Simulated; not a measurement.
The gradient vanishes at this geometry of C3H9SSi (point group Cs).

```xyz
14

C     -0.5531     1.5968    -0.6129
Si     0.0814     0.1529     0.4186
C      1.6666    -0.5531    -0.3479
C     -1.2374    -1.1882     0.5373
S      0.7093     0.8011     2.3621
H     -0.8345     1.2544    -1.6213
H     -1.4408     2.0526    -0.1511
H      0.2157     2.3757    -0.7110
H      2.0549    -1.3977     0.2364
H      1.4231    -0.9112    -1.3612
H      2.4503     0.2118    -0.4277
H     -1.5213    -1.5381    -0.4677
H     -2.1435    -0.8088     1.0312
H     -0.8708    -2.0479     1.1154
```
Charge 0, spin multiplicity 2.

Problem. A frequency calculation with PBE/def2-TZVP, unrestricted as run follows. What does it show?

Solution. Minimum. Harmonic wavenumbers (cm⁻¹): 133, 135, 149, 155, 162, 207, 208, 212, 445, 596, 655, 669, 670, 692, 710, 827, 828, 841, 1202, 1212, 1231, 1385, 1395, 1403, 1403, 1406, 1421, 2967, 2969, 2969, 3045, 3047, 3052, 3062, 3062, 3075. At this point <S²> = 0.75.
